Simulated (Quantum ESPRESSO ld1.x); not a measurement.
Es59+, configuration [Kr] 4d4. All-electron calculation, scalar-relativistic Kohn-Sham, LDA (Slater exchange, Perdew-Zunger correlation), spin-polarised, spherical densities, point nucleus; open shells are filled with parallel spins first. Program: ld1.x of Quantum ESPRESSO 7.5.

Unscreened Slater integrals over Kohn-Sham orbitals (hartree). They are taken over the spin-up orbitals. Empty in this configuration: 5s.

integral     value
F0(4d,4d)   3.2352
F2(4d,4d)   1.6399
F4(4d,4d)   1.1190
F0(4d,4p)   3.2172
F2(4d,4p)   1.6358
G1(4d,4p)   2.0238
G3(4d,4p)   1.3005
F0(4d,4s)   3.3108
G2(4d,4s)   1.6419
F0(4d,3d)   4.1260
F2(4d,3d)   1.2618
F4(4d,3d)  0.64230
G0(4d,3d)  0.39588
G2(4d,3d)  0.51463
G4(4d,3d)  0.40852
F0(4d,5s)   2.3407
G2(4d,5s)  0.28087
F0(4p,4p)   3.2104
F2(4p,4p)   1.6595
F0(4p,4s)   3.3001
G1(4p,4s)   2.1878
F0(4p,3d)   4.0577
F2(4p,3d)   1.1932
G1(4p,3d)  0.38422
G3(4p,3d)  0.39200
F0(4p,5s)   2.3368
G1(4p,5s)  0.25256
F0(4s,4s)   3.4031
F0(4s,3d)   4.2360
G2(4s,3d)  0.42790
F0(4s,5s)   2.3686
G0(4s,5s)  0.18454
F0(3d,3d)   7.3025
F2(3d,3d)   3.7441
F4(3d,3d)   2.4146
F0(3d,5s)   2.6804
G2(3d,5s)  0.14437
F0(5s,5s)   1.9893

Derived for the open shells (J is the average intra-shell exchange parameter used in DFT+U). 4d: Racah B = F2/49 - 5 F4/441 = 0.02078 hartree, C = 35 F4/441 = 0.08881 hartree, C/B = 4.27, F4/F2 = 0.682, J = (F2 + F4)/14 = 0.1971 hartree.

Cost: the run behind this needed 0.84 s (wall time) on one thread (processor not recorded).
